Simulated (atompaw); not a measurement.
## As (Z = 33): PAW (atompaw) pseudisation with PBE, scalar-relativistic reference atom.

```json
{
 "Element": "As",
 "Generator": "atompaw 4.2.0.5",
 "Type": "PAW",
 "Functional": "PBE",
 "Relativity": "scalar-relativistic",
 "Frozen core": "[Ar] 3d10",
 "Valence charge": "5",
 "Reference configuration": "4s2 4p2.5 (charge +0.5)",
 "Partial waves": "4s (bound): rc 1.80 bohr; 4s channel at 1.75 Ry: rc 1.80 bohr; 4p (bound): rc 1.80 bohr; 4p channel at 1.15 Ry: rc 1.80 bohr",
 "Local potential": "ultrasoft scheme with l = 2 at 0 Ry, radius 1.70 bohr",
 "Core correction": "smooth core density matched at 1.30 bohr",
 "Augmentation charge": "sinc compensation charge, radius 1.80 bohr; PAW radius 1.80 bohr; waves and projectors: custom polynom vanderbiltortho"
}
```

All-electron outer shells of the reference configuration (PBE, scalar-relativistic, ld1.x):

```csv
shell,level (eV),outermost node (bohr),outermost maximum (bohr)
4s,-18.74,0.73,1.61
4p,-9.09,0.78,1.95
```

Calculated quality:

| Item | Value |
| --- | --- |
| Cutoffs needed | 15 Ry and 25 Ry (the cutoffs (Ry, on a coarse ladder) from which the occupation-weighted sum of valence levels, in a spherical-Bessel basis at the reference potential, stays within 10 and 1 mRy of its value at 400 Ry) |
| Ghost test | no extra level below or beside the all-electron valence levels (s, p, d, f tested) (spherical-Bessel basis up to 400 Ry, 20 bohr box) |
| Lowest eigenvalue of the overlap operator | 0.21 (s channel) |
| Overlap eigenvalues printed by atompaw (projector basis) | 0.0112, 0.645, 35.5, 533 |
| Share of each valence orbital outside the PAW sphere | 4s 51 %, 4p 72 % |

Generation and tests took about 2.8 s on one core of a shared server CPU.
